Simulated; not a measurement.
The gradient vanishes at this geometry of Mg2H4 (point group C2v).

```xyz
6

Mg     0.7738    -0.0002    -1.8416
Mg    -0.6363     0.0002     1.6192
H      1.4158    -0.0022    -3.4139
H      0.1231     0.0028    -0.2498
H     -0.7686     1.6978     1.9449
H     -0.7669    -1.6984     1.9412
```
Charge 0, spin multiplicity 1.

Is this stationary point a minimum or a saddle point for PBE-D3(BJ)/def2-TZVP, restricted? Give the evidence from the Hessian.

First-order saddle, 162i cm⁻¹. Harmonic wavenumbers (cm⁻¹): 162i, 37, 186, 307, 371, 476 (the lowest ones). The lowest imaginary mode moves mainly H4, H6, H5, H3. Stepping along it and relaxing lowers the energy by 21.3 kcal/mol: the atoms rearrange to a network that is planar, 6 bonds (2 H with 2 neighbours, 2 Mg with 3 neighbours), and the point group is then D2h (minimum). The finite-difference Hessian keeps the D3 coordination weights fixed.
